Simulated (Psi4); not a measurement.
H4As2F4Ga2, singlet, geometry from GFN2-xTB (such geometries of metal compounds can be far from the true shape). Base run: CAM-B3LYP/STO-3G in Psi4.

Geometry (Å):
```xyz
12

Ga     1.2653     1.1731     0.5415
Ga    -0.9608    -1.0896    -0.4109
As     0.3220     3.3306     0.0744
H     -0.2228     3.3637     1.4817
H     -0.9098     2.6147    -0.3857
F      2.7389     0.4141     1.1768
F      0.7215    -0.1148    -1.0686
As    -0.8460    -3.4743    -0.4183
H     -1.5521    -3.4768     0.9149
H      0.4726    -3.3599     0.2891
F     -0.1981    -0.1482     1.2737
F     -2.1441     0.1837    -0.8264
```
All else is at Psi4's defaults (density fitting).
Base energy -8621.79920 Eh.

Each row names what was changed in the base input (with any setting that the change needs).

```csv
change,ΔE vs base (kcal/mol),<S^2>,SCF cycles,outcome
base,0.000,0.000,18,converged
charge = -1; multiplicity = 2,-,-,-,not converged
charge = 0; multiplicity = 5,-,-,-,not converged
charge = 2; multiplicity = 1,401.3,0.000,54,converged
charge = 1; multiplicity = 2,-,-,-,not converged
reference = unrestricted,0.000,0.000,18,converged
charge = 0; multiplicity = 3,?,?,99,converged
charge = 1; multiplicity = 4,-,-,-,not converged
```

What belongs in the gaps?


- charge = 0; multiplicity = 3, ΔE vs base (kcal/mol): 49.62
- charge = 0; multiplicity = 3, <S^2>: 2.021

Open shells are given as the SCF converged; they aren't shown to be the lowest states, and a large step between rows can be another state.

All states are at the same geometry, so the differences are vertical. Another spin state of an ion may lie lower. Anions depend strongly on diffuse functions, and one that lies above the neutral species isn't bound at this level. A row whose <S^2> is well above S(S+1) is a mixture of spin states.
